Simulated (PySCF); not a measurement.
## Radial density of Md⁷⁷⁺ (mendelevium, charge +77)

M06-2X, [Ar] 3d6, high-spin 5D determinant. Calculation: PySCF 2.14, in an uncontracted even-tempered set (16 s from 27 bohr⁻², ratio 2.5; 13 p from 36 bohr⁻², ratio 2.5; 7 d from 36 bohr⁻², ratio 2.5; 4 f from 130 bohr⁻², ratio 2.7; 3 g from 200 bohr⁻², ratio 2.7); scalar relativity by spin-free X2C-1e.

| r (bohr) | 4πr²ρ (e/bohr) | 4πr²(ρα − ρβ) |
| --- | --- | --- |
| 0.0164 | 128.7 | 0.1950 |
| 0.0275 | 178.0 | 1.8911 |
| 0.0463 | 170.7 | 11.4115 |
| 0.0779 | 118.0 | 33.0392 |
| 0.131 | 118.2 | 28.6210 |
| 0.220 | 14.52 | 3.3574 |
| 0.371 | 0.08853 | 0.0245 |

Densities and radii are taken from the X2C orbitals without a picture-change correction, which distorts them close to the nucleus.

Spin-orbit coupling is strong in this species (close to jj coupling), so the high-spin LS determinant is a model state, not a physical level.
